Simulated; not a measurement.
Values are calculated unless marked as measured or tabulated.
Cm37+, 59 electrons, occupied as [Kr] 4d10 4f13 (the NIST ground configuration). Code: a radial shooting solver on a logarithmic mesh with Libxc functionals. Model: scalar-relativistic Kohn-Sham, LB94 model potential, spin-polarised, spherical densities, finite nucleus; open shells are filled with parallel spins first (spin-orbit coupling, left out, can overturn this in heavy ions); Fermi nuclear charge, rms radius 5.8153 fm.

X-ray form factor f0, the Fourier transform of the density (f0(0) = 59):

sin(theta)/lambda (1/angstrom)  f0 (electrons)
0.05                                    58.927
0.1                                     58.710
0.15                                    58.351
0.2                                     57.853
0.25                                    57.221
0.3                                     56.463
0.4                                     54.600
0.5                                     52.335
0.6                                     49.755
0.8                                     44.015
1                                       38.083
1.25                                    31.251
1.5                                     25.657
2                                       18.505

Time and hardware: the calculation behind this took 0.21 s on one thread (processor not recorded).
